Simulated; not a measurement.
C2HCl2, charge +1, singlet, at a GFN2-xTB geometry (a state made from the parent by changing its charge). Base run: the program with HF/cc-pVDZ.

Input for the program:
Input:
```yaml
crystal:
  periodic: [false, false, false]
  atoms:
    - {symbol: Cl, position_ang: [2.05318200, -0.56658359, 0.15197707]}
    - {symbol: C, position_ang: [0.51394927, -0.40276810, 0.06351596]}
    - {symbol: C, position_ang: [-0.76708450, -0.36004515, -0.00096763]}
    - {symbol: Cl, position_ang: [-1.88909716, 0.91446797, -0.17821240]}
    - {symbol: H, position_ang: [-1.27063089, -1.33715491, 0.07071073]}
basis:
  gaussian:
    orbitals: cc-pVDZ
hamiltonian:
  xc: hf
total_charge: 1
```

Each row names what was changed in the base input (with any setting that the change needs).

| change | ΔE vs base (mEh) |
|---|---|
| base | 0.000 |
| lower_state_search = full | 0.000 |
| point_charge = charge:1.0 position_ang:-1.9086, -5.2463, -1.3402 | 94.924 |
| point_charge = charge:0.5 position_ang:0.8585, -4.8246, 2.7059 | 49.867 |
| forces = on | 0.000 |
| point_charge = charge:-1.0 position_ang:-5.0175, -0.7871, -2.3852 | -94.709 |
| accuracy = high | -0.003 |
| fitting.mean_field = def2-universal-JKFIT | 0.086 |
| lower_state_search = off | 0.000 |
| lower_state_search = light | 0.000 |
| fitting.mean_field = cc-pVTZ-JKFIT | 0.072 |
